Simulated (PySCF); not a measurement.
## Radial density of Fm⁷⁵⁺ (fermium, charge +75)

UHF, [Ar] 3d7, high-spin 4F determinant. Computed with PySCF 2.14 in an uncontracted even-tempered set (17 s from 25 bohr⁻², ratio 2.5; 13 p from 33 bohr⁻², ratio 2.5; 7 d from 33 bohr⁻², ratio 2.5; 4 f from 130 bohr⁻², ratio 2.7; 3 g from 190 bohr⁻², ratio 2.7), with scalar relativity by spin-free X2C-1e.

| r (bohr) | 4πr²ρ (e/bohr) | 4πr²(ρα − ρβ) |
| --- | --- | --- |
| 0.0108 | 138.0 | 0.0161 |
| 0.0181 | 130.4 | 0.2200 |
| 0.0304 | 184.2 | 1.9461 |
| 0.0512 | 158.1 | 10.5691 |
| 0.0861 | 128.9 | 26.1898 |
| 0.145 | 106.2 | 17.6576 |
| 0.244 | 8.165 | 1.3309 |
| 0.410 | 0.02703 | 0.0054 |

Densities and radii are taken from the X2C orbitals without a picture-change correction, which distorts them close to the nucleus.

Spin-orbit coupling is strong in this species (close to jj coupling), so the high-spin LS determinant is a model state, not a physical level.
